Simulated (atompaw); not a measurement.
germanium (Ge) PAW (atompaw): all-electron and pseudo phase curves

| Property | Result |
| --- | --- |
| Element | Ge (Z = 32) |
| Generator | atompaw 4.2.0.5 |
| Type | PAW |
| Functional | PBE |
| Relativity | scalar-relativistic |
| Frozen core | [Ar] |
| Valence charge | 14 |
| Reference configuration | 3d10 4s2 4p1.5 (charge +0.5) |
| Partial waves | 4s (bound): rc 1.85 bohr; 4s channel at 0.25 Ry: rc 1.85 bohr; 4p (bound): rc 1.85 bohr; 4p channel at -0.2 Ry: rc 1.85 bohr; 3d (bound): rc 0.85 bohr; 3d channel at -1.95 Ry: rc 0.85 bohr |
| Local potential | ultrasoft scheme with l = 3 at 0 Ry, radius 1.60 bohr |
| Core correction | smooth core density matched at 1.45 bohr |
| Augmentation charge | sinc compensation charge, radius 1.80 bohr; PAW radius 1.85 bohr; waves and projectors: custom polynom2 7 10 vanderbiltortho |

The phase is arctan(r·u′/u) with u = r·R(r), unwrapped; energies in Ry, scanned from -4 to 5 Ry. A pole is an energy at which the radial function vanishes at the test radius. The pseudo phase is shifted by a multiple of π to meet the all-electron one at the reference energy, and phase errors are pseudo minus all-electron; the curves can meet again beyond the range given. Levels narrower than the energy grid can be missing from the lists of poles. Where the grid stepped over a known ghost or core level, its pole and its step of π were put in at the level’s energy.

Problem. For each channel, where are the poles, and over which energies does the pseudopotential scatter like the atom?

Solution.

```json
{"channel": "s", "radius (bohr)": "1.85", "reference energy (Ry)": "-1.15", "poles, all-electron": "2.77", "poles, pseudo": "2.77", "unbroken range about the reference energy with phases within 0.05 rad": "the whole range", "phase error 1 Ry above the reference energy (rad)": "+0.000"}
{"channel": "p", "radius (bohr)": "1.85", "reference energy (Ry)": "-0.54", "poles, all-electron": "4.45", "poles, pseudo": "-0.98, 4.61", "unbroken range about the reference energy with phases within 0.05 rad": "above -1.0", "phase error 1 Ry above the reference energy (rad)": "+0.000"}
{"channel": "d", "radius (bohr)": "1.85", "reference energy (Ry)": "-2.47", "poles, all-electron": "-2.30", "poles, pseudo": "-2.30", "unbroken range about the reference energy with phases within 0.05 rad": "below 2.5", "phase error 1 Ry above the reference energy (rad)": "+0.000"}
```

A Bessel basis up to 400 Ry misses an occupied level by 2.37 Ry, so cutoffs were not judged. Note: ghost states, extra bound levels that the all-electron valence spectrum of the same l lacks: s at -314.7 eV, p at -13.3 eV (other channels not judged).

Phases in the d channel:

```
E (Ry)  all-electron  pseudo
 -4.00         1.271   1.271
 -3.76         1.253   1.253
 -3.52         1.228   1.228
 -3.28         1.192   1.192
 -3.04         1.124   1.124
 -2.80         0.935   0.936
 -2.56        -0.489  -0.480
 -2.32        -1.550  -1.549
 -2.08        -1.709  -1.709
 -1.84        -1.774  -1.774
 -1.60        -1.815  -1.815
 -1.36        -1.847  -1.846
 -1.12        -1.874  -1.874
 -0.88        -1.901  -1.901
 -0.64        -1.928  -1.928
 -0.40        -1.958  -1.958
 -0.16        -1.990  -1.990
  0.08        -2.027  -2.028
  0.32        -2.071  -2.072
  0.56        -2.123  -2.125
  0.80        -2.187  -2.190
  1.04        -2.268  -2.272
  1.28        -2.371  -2.378
  1.52        -2.506  -2.519
  1.76        -2.684  -2.704
  2.00        -2.911  -2.942
  2.24        -3.180  -3.223
  2.48        -3.460  -3.510
  2.72        -3.713  -3.763
  2.96        -3.918  -3.963
  3.20        -4.075  -4.116
  3.44        -4.194  -4.231
  3.68        -4.286  -4.319
  3.92        -4.358  -4.389
  4.16        -4.415  -4.445
  4.40        -4.462  -4.490
  4.64        -4.501  -4.529
  4.88        -4.534  -4.561
```

Timing: the atompaw run behind this needed 2 s (wall time) on one thread (processor not recorded).
